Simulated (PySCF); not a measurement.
Gas-phase reaction: SnCl₄ + 2 HO₂ + Cl₂ → SnH₂Cl₂ + 4 ClO

Method: PySCF energies (xtb for GFN2) plus ideal-gas RRHO corrections (1 bar). † marks an energy on the PBE0/def2-TZVP geometry and frequencies; other levels use their own. Open shells (unrestricted): HO₂ (multiplicity 2), ClO (multiplicity 2, electronic degeneracy 4); the rest are closed-shell singlets. GFN2 has no spin-polarisation term. Spin-orbit splitting is ignored; it lowers the true energy and changes the entropy of ClO. B3LYP is the form with VWN-RPA correlation. Sn: scalar-relativistic def2 core potential, no spin-orbit coupling. SnH₂Cl₂: computed as isolated molecules; such fragments, hydroxides, amides, oligomers or adducts are transient or little studied in the gas. The harmonic model lacks anharmonicity and excited electronic states, which grow with temperature; levels with a mode under 35 cm⁻¹ are left out. Soft modes under 120 cm⁻¹ make the harmonic entropy rough for SnCl₄, SnH₂Cl₂.

```tsv
level	ΔE electronic, kJ	ΔH°(298 K), kJ	ΔS°(298 K), J/K	ΔG°(2500 K), kJ
B3LYP/def2-TZVP†	674	645	173	202
GFN2-xTB	737	707	163	284
M06-2X/def2-TZVP†	762	733	173	289
PBE/def2-SVP	761	735	172	297
ωB97X-V/def2-TZVP†	723	695	173	251
```
ΔH° is lowest at B3LYP/def2-TZVP† and highest at PBE/def2-SVP. No reference value is set beside these.
